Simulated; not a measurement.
Name a neutral molecule of Al, C, Ge and H with LUMO energy (B3LYP/def2-TZVPP) between -1.95 and -1.65 eV and HOMO–LUMO gap (B3LYP/def2-TZVPP) between 5.05 and 5.35 eV (PBE0-D4/def2-TZVP geometry).

`[CH3][AlH][GeH2][CH3]` (-1.77 eV, 5.09 eV); `[AlH2][CH2][CH2][GeH3]` (-1.66 eV, 5.33 eV). Other molecules can fit too; these were computed, each in one conformer that needn't be the lowest.

B3LYP here is the variant with VWN-RPA as its local correlation; programs differ in this.

Wall-clock times of runs on species here: PBE0-D4/def2-TZVP relaxation (2 runs), 29 to 60 s each. They ran on 4 threads of Arm Neoverse V1. Shared hosts; development build.
